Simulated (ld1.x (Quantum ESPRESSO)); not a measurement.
# Cutoff test, calcium, TM semilocal

```
Element                 : Ca
Generator               : ld1.x (Quantum ESPRESSO) 7.5
Type                    : norm-conserving Troullier–Martins (semilocal form)
Functional              : PBE
Relativity              : scalar-relativistic
Frozen core             : [Ar]
Valence charge          : 2
Reference configuration : 3d0 4s1 4p1
Partial waves           : 4s (bound): rc 2.45 bohr; 3d (bound, empty): rc 2.00 bohr; 4p (bound): rc 4.05 bohr
Local potential         : the p channel
Core correction         : Bessel-smoothed model core inside 1.55 bohr
```

The pseudo-atom Hamiltonian at the reference potential is diagonalised in spherical Bessel functions j_l(qr) that vanish at 20 bohr, with q² up to the cutoff. All-electron valence levels (Ry): 4s -0.3248, 3d -0.2227, 4p -0.1427.

How do the lowest levels (Ry) of each channel move with the cutoff, and are there ghosts?

```
cutoff (Ry)     s #1     s #2     d #1     p #1    p #2  Σ f·Δε (mRy)
          8  -0.3202  -0.0207  -0.0205  -0.1427  0.0211           4.6
         10  -0.3228  -0.0213  -0.0256  -0.1427  0.0211           2.0
         12  -0.3238  -0.0215  -0.0330  -0.1427  0.0211           1.0
         15  -0.3239  -0.0215  -0.0442  -0.1427  0.0211           0.9
         18  -0.3241  -0.0216  -0.0733  -0.1427  0.0211           0.7
         21  -0.3244  -0.0216  -0.1022  -0.1427  0.0211           0.4
        400  -0.3248  -0.0217  -0.2227  -0.1427  0.0211           0.0
```

Result: no extra level below or beside the all-electron valence levels (s, d, p tested); the semilocal form is local in each channel, so this says nothing of the separable form that plane-wave codes build from it; 10 mRy is reached at 6 Ry and 1 mRy at 15 Ry.

The cutoffs count occupied waves only; the empty 3d level needs 40 Ry at the loose tolerance.

The run behind this took 1.1 s on one thread (processor not recorded).
